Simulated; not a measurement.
Values are calculated unless marked as measured or tabulated.
Es V, 95 electrons, occupied as [Rn] 5f9 (the NIST ground configuration).

Level of theory: non-relativistic Kohn-Sham, BLYP, spin-unpolarised, spherical densities, point nucleus; relativity is left out, which matters for an element this heavy (a radial shooting solver on a logarithmic mesh with Libxc functionals).

Energy parts (hartree):
part                       energy
total                 -30547.0444
kinetic                30542.3357
electron-nucleus      -72323.1325
Hartree                11724.4191
exchange-correlation    -490.6667

Orbitals (lengths in bohr, moments of r in powers of bohr; r(max) is where P^2 peaks):
orbital,occ.,eigenvalue (hartree),<1/r>,<r^2>,r(max)
1s,2,-4301.211,98.44,0.0003113,0.01014
2s,2,-758.5523,23.42,0.004753,0.05475
2p,6,-735.8367,23.47,0.003482,0.04233
3s,2,-196.9704,9.283,0.02832,0.1473
3p,6,-185.6701,9.253,0.02573,0.1378
3d,10,-164.5436,9.213,0.01933,0.1070
4s,2,-52.74962,4.267,0.1240,0.3182
4p,6,-47.39311,4.195,0.1234,0.3141
4d,10,-37.36469,4.056,0.1202,0.3006
4f,14,-23.35696,3.847,0.1081,0.2512
5s,2,-12.81206,2.032,0.5019,0.6408
5p,6,-10.63323,1.945,0.5400,0.6562
5d,10,-6.76302,1.751,0.6474,0.6931
5f,9,-2.17235,1.324,1.146,0.8008
6s,2,-2.93725,0.8790,2.399,1.352
6p,6,-2.29656,0.7917,2.923,1.463

The highest occupied level is 5f at -59.113 eV. The density falls to 0.001 e/bohr^3 at r = 3.28 bohr.

The run behind this took 0.19 s (wall time) on one thread of Arm Neoverse N1. The host was shared with other jobs.
